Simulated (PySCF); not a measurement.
**Molecular orbitals of BiAt⁺**

PBE0 at R = 2.776 Å; PySCF, scalar-relativistic core potentials, basis sets Bi def2-SVP with ECP60, At def2-SVP with ECP60. State: ²Π (doublet), unpaired electrons π ↑. Only the outer orbitals are listed, counted within each symmetry, core potentials removing the inner ones.

```tsv
spin	orbital	occ.	ε (eV)	on Bi (%)	main shells (%)
α	7σ	1	-26.96	10	89 At s
α	8σ	1	-22.81	88	88 Bi s, 9 At s
α	9σ	1	-14.45	41	57 At p, 37 Bi p
α	5π	1	-13.43	33	67 At p, 32 Bi p
α	5π	1	-13.22	24	76 At p, 23 Bi p
α	6π	1	-11.48	67	67 Bi p, 32 At p
α	6π	0	-9.86	76	76 Bi p, 23 At p
α	10σ	0	-7.40	64	62 Bi p, 36 At p
α	11σ	0	-0.52	87	70 Bi s, 10 Bi d
β	7σ	1	-26.92	7	92 At s
β	8σ	1	-21.97	89	89 Bi s
β	9σ	1	-14.29	38	61 At p, 33 Bi p
β	5π	1	-13.27	15	85 At p, 14 Bi p
β	5π	1	-12.91	11	89 At p, 10 Bi p
β	6π	0	-9.43	85	85 Bi p, 14 At p
β	6π	0	-8.67	89	89 Bi p, 10 At p
β	10σ	0	-7.13	67	65 Bi p, 32 At p
```

Q: Which are the highest filled and the lowest empty level, where do they sit, and how wide is the gap?

A: Highest filled α 6π at -11.48 eV (in %: 67 Bi p, 32 At p); lowest empty α 6π at -9.86 eV (in %: 76 Bi p, 23 At p); the gap at PBE0 is 1.62 eV. Both belong to one degenerate shell, split only by its one-sided filling, so this is no excitation gap.

| Quantity | Value |
| --- | --- |
| bond order (Mayer) | 1.75 |
| ⟨S²⟩ | 0.767 |
| charge on Bi (Mulliken, basis-dependent) | 0.78 |
| charge on Bi (Löwdin, basis-dependent) | 0.68 |
| dipole moment (positive dipole points towards At; it is taken about the centre of mass and depends on that origin) | -3.05 D |
| polarisability along the bond | 112.3 bohr³ |
| polarisability across the bond | 38.1 bohr³ |

These are scalar-relativistic numbers at best; spin–orbit coupling would shift them, the dissociation energy most. The state is the lowest determinant that a PBE0 search found; another state may lie lower at other levels.
